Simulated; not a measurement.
Input (CCSD(T)/cc-pVTZ):

Input:
```yaml
crystal:
  periodic: [false, false, false]
  atoms:
    - {symbol: C, position_ang: [2.48900566, -0.45651242, -0.43119178]}
    - {symbol: C, position_ang: [1.56055818, -0.30381862, 0.75322182]}
    - {symbol: C, position_ang: [0.27686225, -0.06345365, 0.68936152]}
    - {symbol: C, position_ang: [-0.80659468, 0.15520372, -0.28291522]}
    - {symbol: C, position_ang: [-1.41873462, 1.55547360, -0.13536139]}
    - {symbol: C, position_ang: [-1.88287635, -0.93469919, -0.17816510]}
    - {symbol: H, position_ang: [1.95947863, -0.34156385, -1.37658166]}
    - {symbol: H, position_ang: [3.28736959, 0.28932043, -0.39334320]}
    - {symbol: H, position_ang: [2.96492195, -1.44064757, -0.42307971]}
    - {symbol: H, position_ang: [2.02924983, -0.40798632, 1.73108604]}
    - {symbol: H, position_ang: [-0.36060379, 0.08937279, -1.28919728]}
    - {symbol: H, position_ang: [-2.18877892, 1.71600346, -0.89253875]}
    - {symbol: H, position_ang: [-1.87772269, 1.66899859, 0.84850994]}
    - {symbol: H, position_ang: [-0.65878391, 2.32958581, -0.24506876]}
    - {symbol: H, position_ang: [-2.65435649, -0.78187269, -0.93547487]}
    - {symbol: H, position_ang: [-1.45206622, -1.92646328, -0.31822620]}
    - {symbol: H, position_ang: [-2.35803068, -0.90790797, 0.80421536]}
basis:
  gaussian:
    orbitals: cc-pVTZ
magnetization: {spin_polarized: true, initial_magnetization: 1}
correlation: {method: ccsd_t, electrons: outside_noble_gas}
```

Output:

```
Functional definition: HF
integrals: 6.15 GiB planned
1871 factors; integrals over basis functions are off by at most 1.2e-3 eV
1.88 GiB of device memory are held for the factors and their scratch space
mean field: 2.00 GiB planned
mean field evaluation 1: about -6352.0666 eV, gradient 2.8e1 eV
mean field evaluation 2: about -6352.0668 eV, gradient 2.8e1 eV
mean field evaluation 4: about -6356.9483 eV, gradient 3.4e0 eV
mean field evaluation 8: about -6357.1165 eV, gradient 5.0e-1 eV
mean field evaluation 16: about -6357.1560 eV, gradient 2.1e-6 eV
mean field evaluation 32: about -6354.2024 eV, gradient 5.9e-1 eV
mean field -6357.15602757 eV, -233.6211749782 hartree, gradient 2.2e-6 eV, S^2 0.903855; 1 other end points of the search recorded, 0 dependent functions left out
determinant -6357.15602757 eV, -233.6211749782 hartree, with singles and doubles -6386.32125531 eV, -234.6929773285 hartree
determinant -6354.21090815 eV, -233.5129438355 hartree, with singles and doubles -6383.21965578 eV, -234.5789956481 hartree
6 core orbitals not correlated
reference -6357.15602757 eV, -233.6211749782 hartree; 18, 17 occupied and 310, 311 virtual orbitals, 1871 factors
second order -26.83032162 eV of doubles, -0.00000000 eV of singles
coupled cluster: 48.84 GiB planned
cycle   1  -28.69910922 eV  change    -2.2e0 eV  update   3.2e-2
cycle   2  -28.76415752 eV  change   -6.5e-2 eV  update   7.4e-3
cycle   3  -28.76282652 eV  change    1.3e-3 eV  update   3.6e-3
cycle   4  -28.76558268 eV  change   -2.8e-3 eV  update   1.7e-3
cycle   5  -28.76814155 eV  change   -2.6e-3 eV  update   9.3e-4
cycle   6  -28.76919131 eV  change   -1.0e-3 eV  update   3.7e-4
cycle   7  -28.76977923 eV  change   -5.9e-4 eV  update   1.3e-4
cycle   8  -28.76988908 eV  change   -1.1e-4 eV  update   5.6e-5
cycle   9  -28.76987684 eV  change    1.2e-5 eV  update   2.5e-5
coupled cluster: 48.84 GiB planned
perturbative correction -1.20817691 eV, -0.0443996825 hartree
Total energy: -6387.13408132 eV, -234.7228481335 hartree
```

It need not be the lowest isomer of its formula.

The determinant is spin-contaminated: <S^2> is 0.90 against 0.75 for a pure state.
